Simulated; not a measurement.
Ac II, 88 electrons, occupied as [Rn] 7s2 (the NIST ground configuration).

All-electron calculation, Dirac Kohn-Sham, LDA (Slater exchange, Perdew-Wang correlation), spin-unpolarised, spherical densities, finite nucleus; Fermi nuclear charge, rms radius 5.6697 fm. Program: a radial shooting solver on a logarithmic mesh with Libxc functionals.

Energy parts (Ry):
total: -51520.2815
kinetic: 61952.1430
electron-nucleus: -131924.5913
Hartree: 19325.9661
exchange-correlation: -873.7992

Orbitals (lengths in bohr, moments of r in powers of bohr; r(90%) holds 90 % of the orbital's charge):
| orbital | occ. | eigenvalue (Ry) | r(90%) | <1/r> |
|---|---|---|---|---|
| 1s1/2 | 2 | -7841.163 | 0.0265 | 115.5 |
| 2s1/2 | 2 | -1446.701 | 0.0939 | 29.01 |
| 2p1/2 | 2 | -1395.074 | 0.0815 | 28.99 |
| 2p3/2 | 4 | -1156.491 | 0.0945 | 21.93 |
| 3s1/2 | 2 | -361.0635 | 0.228 | 10.59 |
| 3p1/2 | 2 | -337.2912 | 0.220 | 10.51 |
| 3p3/2 | 4 | -282.8259 | 0.245 | 8.645 |
| 3d3/2 | 4 | -244.1207 | 0.219 | 8.551 |
| 3d5/2 | 6 | -232.8724 | 0.226 | 8.162 |
| 4s1/2 | 2 | -90.01352 | 0.484 | 4.533 |
| 4p1/2 | 2 | -79.36787 | 0.488 | 4.428 |
| 4p3/2 | 4 | -65.39660 | 0.539 | 3.782 |
| 4d3/2 | 4 | -48.14271 | 0.551 | 3.600 |
| 4d5/2 | 6 | -45.55134 | 0.566 | 3.463 |
| 4f5/2 | 6 | -22.91639 | 0.587 | 3.180 |
| 4f7/2 | 8 | -22.26362 | 0.595 | 3.129 |
| 5s1/2 | 2 | -19.73401 | 1.01 | 1.984 |
| 5p1/2 | 2 | -15.70765 | 1.07 | 1.873 |
| 5p3/2 | 4 | -12.55167 | 1.18 | 1.635 |
| 5d3/2 | 4 | -6.66042 | 1.38 | 1.404 |
| 5d5/2 | 6 | -6.20425 | 1.43 | 1.353 |
| 6s1/2 | 2 | -3.49934 | 2.27 | 0.8288 |
| 6p1/2 | 2 | -2.37314 | 2.58 | 0.7298 |
| 6p3/2 | 4 | -1.86532 | 2.93 | 0.6354 |
| 7s1/2 | 2 | -0.69460 | 5.58 | 0.3221 |

The highest occupied level is 7s1/2 at -9.451 eV. The density falls to 0.001 e/bohr^3 at r = 5.14 bohr.

Time and hardware: the run behind this needed 0.21 s of wall time on one thread (processor not recorded).
